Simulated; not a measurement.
cis-MoO2(hfac)2 (C₁₀H₂F₁₂MoO₆). The state is a singlet with charge 0. Geometry r2SCAN-D4/def2-SVP; atoms count from 1.

```xyz
31

Mo    1.7324   -0.7599    1.1110
O     2.5433   -0.0077    2.3778
O     2.5288   -2.2225    0.8764
O     0.3300    0.9843    0.8844
C     0.1636    1.7406   -0.0986
C    -1.1429    2.5478   -0.0573
F    -1.1875    3.3039    1.0378
F    -2.1748    1.6901   -0.0223
F    -1.2866    3.3339   -1.1276
C     1.0351    1.8747   -1.1998
C     2.1966    1.1215   -1.2614
C     3.1979    1.3275   -2.4029
F     4.3808    1.6888   -1.9041
F     2.7867    2.2754   -3.2517
F     3.3492    0.1892   -3.0800
O     2.5757    0.2132   -0.4445
H     0.8118    2.5878   -1.9909
O     0.1626   -1.4140    2.2018
C    -1.0794   -1.6183    1.9763
C    -1.8569   -1.9333    3.2590
F    -1.7482   -0.9160    4.1136
F    -1.3547   -3.0283    3.8313
F    -3.1540   -2.1409    3.0082
C    -1.7295   -1.5768    0.7528
C    -0.9916   -1.3745   -0.4323
C    -1.7249   -1.2702   -1.7781
F    -1.2340   -2.1509   -2.6474
F    -1.5322   -0.0353   -2.2717
F    -3.0398   -1.4729   -1.6566
O     0.2490   -1.2311   -0.5124
H    -2.8066   -1.7263    0.7094
```

In the def2 sets Mo takes a core potential; there is no spin–orbit coupling. Single mean-field runs in def2-TZVP are fitted with def2-universal-jkfit. The restricted singlet is unstable towards broken spin symmetry in Hartree–Fock (as tested in another run); at PBE0-D4/def2-TZVP this wasn't settled.

(1) Estimate the Mulliken populations of the heavy atoms from the PBE0/def2-TZVP orbitals of the program.

(2) And the Mayer bond orders between heavy atoms (over 0.3)?

Results:

(1) 
```json
{"atom": "Mo1", "charge (e)": "1.46", "d electrons": "3.61"}
{"atom": "O2", "charge (e)": "-0.44", "d electrons": "–"}
{"atom": "O3", "charge (e)": "-0.44", "d electrons": "–"}
{"atom": "O4", "charge (e)": "-0.39", "d electrons": "–"}
{"atom": "C5", "charge (e)": "0.35", "d electrons": "–"}
{"atom": "C6", "charge (e)": "0.45", "d electrons": "–"}
{"atom": "F7", "charge (e)": "-0.13", "d electrons": "–"}
{"atom": "F8", "charge (e)": "-0.15", "d electrons": "–"}
{"atom": "F9", "charge (e)": "-0.15", "d electrons": "–"}
{"atom": "C10", "charge (e)": "-0.42", "d electrons": "–"}
{"atom": "C11", "charge (e)": "0.36", "d electrons": "–"}
{"atom": "C12", "charge (e)": "0.45", "d electrons": "–"}
{"atom": "F13", "charge (e)": "-0.13", "d electrons": "–"}
{"atom": "F14", "charge (e)": "-0.15", "d electrons": "–"}
{"atom": "F15", "charge (e)": "-0.13", "d electrons": "–"}
{"atom": "O16", "charge (e)": "-0.43", "d electrons": "–"}
{"atom": "O18", "charge (e)": "-0.43", "d electrons": "–"}
{"atom": "C19", "charge (e)": "0.36", "d electrons": "–"}
{"atom": "C20", "charge (e)": "0.45", "d electrons": "–"}
{"atom": "F21", "charge (e)": "-0.13", "d electrons": "–"}
{"atom": "F22", "charge (e)": "-0.13", "d electrons": "–"}
{"atom": "F23", "charge (e)": "-0.15", "d electrons": "–"}
{"atom": "C24", "charge (e)": "-0.42", "d electrons": "–"}
{"atom": "C25", "charge (e)": "0.35", "d electrons": "–"}
{"atom": "C26", "charge (e)": "0.45", "d electrons": "–"}
{"atom": "F27", "charge (e)": "-0.13", "d electrons": "–"}
{"atom": "F28", "charge (e)": "-0.15", "d electrons": "–"}
{"atom": "F29", "charge (e)": "-0.15", "d electrons": "–"}
{"atom": "O30", "charge (e)": "-0.39", "d electrons": "–"}
```
Mulliken values depend strongly on the basis.

(2) Mo1–O2 2.03 (1.68 Å); Mo1–O3 2.03 (1.68 Å); Mo1–O4 0.38 (2.25 Å); Mo1–O16 0.59 (2.02 Å); Mo1–O18 0.59 (2.02 Å); Mo1–O30 0.38 (2.25 Å); O4–C5 1.50 (1.25 Å); C5–C6 1.00 (1.54 Å); C5–C10 1.27 (1.41 Å); C6–F7 1.18 (1.33 Å); C6–F8 1.14 (1.34 Å); C6–F9 1.15 (1.34 Å); C10–C11 1.42 (1.39 Å); C11–C12 1.00 (1.53 Å); C11–O16 1.32 (1.28 Å); C12–F13 1.17 (1.33 Å); C12–F14 1.15 (1.34 Å); C12–F15 1.17 (1.33 Å); O18–C19 1.32 (1.28 Å); C19–C20 1.00 (1.53 Å); C19–C24 1.42 (1.39 Å); C20–F21 1.17 (1.33 Å); C20–F22 1.17 (1.33 Å); C20–F23 1.15 (1.34 Å); C24–C25 1.27 (1.41 Å); C25–C26 1.00 (1.54 Å); C25–O30 1.50 (1.25 Å); C26–F27 1.18 (1.33 Å); C26–F28 1.13 (1.34 Å); C26–F29 1.15 (1.34 Å).
